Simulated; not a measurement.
Reactions of CH10B2Si2 (`B[SiH2]B(C)[SiH3]`).

Computed with an electronic-structure code on PBE0-D4/def2-TZVP structures; ΔE is electronic, products minus reactants. CBS: MP2 limit from def2 TZ/QZ plus the TZ coupled-cluster correction, frozen cores. This one scheme is used for every species. Double bonds are as drawn, so ΔE can hold a change between cis and trans. DFT in def2-TZVPP. B3LYP here is the variant with VWN-RPA as its local correlation; programs differ in this. def2 core potentials past Kr. For In outer-core shells are correlated without core-valence functions, which leaves a few kJ/mol of doubt a bond. Each species was taken in one conformer, which may not be the lowest.

```
                                                                             reaction  HF/CBS(def2) (kJ/mol)  ωB97M-V (kJ/mol)  B3LYP-D4 (kJ/mol)  PBE0-D4 (kJ/mol)  CCSD(T)/CBS(def2) (kJ/mol)
                          `B[SiH2]B(C)[SiH3]` + `COCO` → `B[SiH2]COC` + `CB(O)[SiH3]`                   -185              -179               -173              -164                        -174
                    `B[SiH2]B(C)[SiH3]` + `O[SiH2]F` → `B[SiH2]O[SiH2]F` + `CB[SiH3]`                   -148              -105               -104               -86                        -103
                  `B[SiH2]B(C)[SiH3]` + `CB/C=C/O` → `CBB(C)[SiH3]` + `B[SiH2]/C=C/O`                     98                28                 45                20                          39
`B[SiH2]B(C)[SiH3]` + `[SiH3][CH2][InH2]` → `CB([SiH3])[SiH3]` + `B[SiH2][CH2][InH2]`                     11                 8                 12                11                           7
      `B[SiH2]B(C)[SiH3]` + `CN[SiH2][SiH3]` → `B[SiH2][SiH2][SiH3]` + `CNB(C)[SiH3]`                   -120              -135               -134              -141                        -135
                          `B[SiH2]B(C)[SiH3]` + `OCCO` → `BOCCO` + `CB([SiH3])[SiH3]`                   -174              -159               -158              -146                        -154
                        `B[SiH2]B(C)[SiH3]` + `C=C=N` → `BN=C=C` + `CB([SiH3])[SiH3]`                   -148              -141               -149              -139                        -136
                    `B[SiH2]B(C)[SiH3]` + `O/C=C\F` → `B[SiH2]/C=C/O` + `CB(F)[SiH3]`                   -186              -243               -221              -240                        -233
```

Largest T1 diagnostic: 0.017, for `BN=C=C`.

Wall times of runs on species here (6 to 15 atoms): PBE0-D4/def2-TZVPP single point (22 runs), 0.6 to 4.9 s each on 2 to 4 threads, plus one NVIDIA H100 GPU for one of the runs; B97M-V/def2-TZVPP single point (13 runs), 1.8 to 16 s each on 2 to 4 threads, plus one NVIDIA H100 GPU for one of the runs; PBE0-D4/def2-TZVP relaxation (22 runs), 7.5 to 96 s each on 2 to 4 threads, plus one NVIDIA H100 GPU for one of the runs; CCSD(T)/def2-TZVPP single point (22 runs), 4.2 s to 17 min each on 2 to 4 threads, plus one NVIDIA H100 GPU for 3 of the runs. They ran on various AMD EPYC, Arm Neoverse and Intel Xeon processors (where recorded). Some hosts and some GPUs were shared, and the program was a development build.
